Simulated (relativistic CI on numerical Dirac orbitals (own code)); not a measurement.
**One change at a time: Cf XIX**

Base calculation: Dirac-Coulomb-Breit CI, orbitals from a KLI potential per configuration, model QED, unscaled Slater integrals.

Configuration list (outside the closed core [Kr] 4d10 4f14 5s2): 5p6 5d10 6s2, 5p6 5d10 6s 5f, 5p6 5d10 6s 6p, 5p6 5d10 6s 6d, 5p6 5d9 6s2 5f, 5p6 5d10 6s 6f, 5p6 5d10 5f 6d, 5p6 5d10 6p 6d, 5p6 5d10 6s 6g, 5p6 5d10 5f 5g, 5p6 5d10 6s 7s, 5p6 5d10 6s 5g, 5p6 5d10 5g 6p, 5p6 5d9 6s2 5g, 5p6 5d9 6s2 6p, 5p6 5d10 6s 7p, 5p5 5d10 6s2 5f, 5p6 5d10 5f 6g, 5p6 5d10 6p 6g, 5p6 5d10 5f2, 5p6 5d9 5f3, 5p6 5d10 6p2, 5p6 5d9 5f 6p2, 5p6 5d10 5f 6p, 5p6 5d9 5f2 6p, 5p6 5d10 6d2, 5p6 5d9 5f 6d2, 5p6 5d10 5g2, 5p6 5d9 5f 5g2, 5p6 5d10 5f 6f, 5p6 5d9 5f2 6f. Double excitations out of closed p, d and f shells are left out; levels of such configurations are missing from the list, as are those of other unlisted configurations, and high levels can miss mixing partners. Some configurations lack a partner that the ground configuration has and come out too high, among them 5p6 5d9 6s2 5g, 5p6 5d9 6s2 6p, 5p5 5d10 6s2 5f.

Variants: (1) non-relativistic limit. Shifts of the energy above 5p6 5d10 6s2 1S_0, in cm⁻¹, for the lowest level and the first level of each name with at least 55 % of one term (blank where a level changes its place among those of its configuration and J or its character, or is not in the variant):

| Level | Base | Δ(1) |
| --- | --- | --- |
| 5p6 5d10 6s2 1S_0 | 0 | 0 |
| 5p6 5d10 6s 5f 3F°_2 | 166318 | -376932 |
| 5p6 5d10 6s 5f 3F°_3 | 170146 | -380761 |
| 5p6 5d10 6s 5f 3F°_4 | 186900 | -397514 |
| 5p6 5d10 6s 5f 1F°_3 | 196486 | -399106 |
| 5p6 5d10 6s 6p 3P°_0 | 208342 | -41922 |
| 5p6 5d10 6s 6p 3P°_1 | 224110 | -57689 |
| 5p6 5d10 5f2 3H_4 | 364585 | -750776 |
| 5p6 5d10 5f2 3F_2 | 374175 | -753513 |
| 5p6 5d10 5f2 3H_5 | 383455 | -769646 |
| 5p6 5d10 5f2 3F_3 | 389677 | -769015 |
| 5p6 5d10 5f2 3H_6 | 398280 | -784471 |
| 5p6 5d10 5f2 3P_0 | 404078 | -757539 |
| 5p6 5d10 5f2 3F_4 | 410790 |  |

At this charge transitions that keep the count of f electrons are usually good to a few per cent. Terms inside the open d or f shell come out 10 to 20 % too wide with unscaled integrals. Levels that differ in their count of f electrons can be misplaced by several ten thousand cm⁻¹, since the correlation energy of f electrons is missing or only estimated; rates across such gaps can be off by orders of magnitude.

Ionisation energy from one configuration of each of the two ions, the ground ones as tabulated or assumed: base 368.444 eV. The NIST ASD value (theoretical) is 368 ± 3 eV.

LS names give the leading component of a level, which can be under half, so a name can repeat, a term be missing and a line seem to break the LS rules.

Timing: of two timed runs behind this, the shorter took 14 s of wall time and the longer 16 s, on one thread of Intel Xeon Platinum 8259CL (Skylake/Cascade Lake). The hosts were shared, so the times are rough.
